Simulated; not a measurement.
Reactions of CH6BFSi, SMILES `CB(F)[SiH3]`.

Isolated molecules relaxed with PBE0-D4/def2-TZVP; ΔE leaves out vibrations. CCSD(T)/CBS adds triple-zeta CCSD(T) − MP2 to the extrapolated MP2 energy (def2 sets, frozen cores). This one scheme is used for every species. Functionals use def2-TZVPP. def2 core potentials past Kr. For Ga, I outer-core shells are correlated without core-valence functions, which leaves a few kJ/mol of doubt a bond. Scalar relativity is left out up to krypton. Each species was taken in one conformer, which may not be the lowest. Close contacts that the SMILES don't draw, and that count in the energies: Al···F 2.01 Å in `CB(F)[NH][AlH2]`.

```
                                                                reaction  MP2/CBS(def2) (kcal/mol)  B2PLYP (kcal/mol)  r2SCAN-D4 (kcal/mol)  ωB97M-V (kcal/mol)  CCSD(T)/CBS(def2) (kcal/mol)
                                   `CB(F)[SiH3]` + H₂ → `CB[SiH3]` + H–F                      29.5               31.0                  32.3                31.2                          29.2
                     `CB(F)[SiH3]` + acetic acid → `CB(F)OC(C)=O` + SiH₄                     -34.4              -34.0                 -33.0               -34.2                         -33.5
      `CB(F)[SiH3]` + `[NH2][AlH][OH]` → `[NH2][Al]([OH])[SiH3]` + `CBF`                      -8.3               -8.3                  -8.4                -7.4                          -8.5
`CB(F)[SiH3]` + `[OH][Al]([OH])[Cl]` → `[OH][Al]([Cl])[O][SiH3]` + `CBF`                     -34.0              -33.1                 -30.3               -32.0                         -32.2
                               `CB(F)[SiH3]` + H₂O → `OB(F)[SiH3]` + CH₄                     -34.2              -36.1                 -35.8               -35.1                         -33.9
              `CB(F)[SiH3]` + `[NH2][GaH2]` → `[NH2][GaH][SiH3]` + `CBF`                     -12.3              -11.4                 -10.9               -10.8                         -11.7
                `CB(F)[SiH3]` + `[NH2][AlH2]` → `CB(F)[NH][AlH2]` + SiH₄                     -37.3              -35.1                 -35.6               -36.5                         -35.9
                                    `CB(F)[SiH3]` + HI → `CB(F)I` + SiH₄                     -26.7              -23.3                 -23.1               -22.9                         -23.4
    `CB(F)[SiH3]` + `FC[SiH](F)Cl` → `C[C@H](F)[Si@H](F)Cl` + `FB[SiH3]`                      10.7               10.9                  11.6                10.9                          10.4
                               `CB(F)[SiH3]` + H₂S → `CB([SiH3])S` + H–F                       6.6               11.9                  10.3                11.6                           8.8
```

Largest T1 diagnostic: 0.015, for `CC(=O)O`.

Wall-clock times of runs on species here (2 to 13 atoms): PBE0-D4/def2-TZVPP single point (26 runs), 0.05 to 4.2 s each on 2 to 4 threads, plus one NVIDIA H100 GPU for one of the runs; r2SCAN-D4/def2-TZVPP single point (26 runs), 0.2 to 7 s each on 2 to 4 threads, plus one NVIDIA H100 GPU for one of the runs; B97M-V/def2-TZVPP single point (23 runs), 0.15 to 13 s each on 2 to 4 threads; CCSD(T)/def2-TZVPP single point (26 runs), 0.1 s to 5.2 min each on 2 to 4 threads, plus one NVIDIA H100 GPU for 3 of the runs; PBE0-D4/def2-TZVP relaxation (26 runs), 0.15 s to 2.2 min each on 2 to 4 threads, plus one NVIDIA H100 GPU for one of the runs; PBE0-D4/def2-TZVP vibrational analysis (23 runs), 0.15 s to 3 min each on 2 to 4 threads. They ran on various AMD EPYC, Arm Neoverse and Intel Xeon processors (where recorded). Some hosts and some GPUs were shared, so the times are rough. The program was a development build.
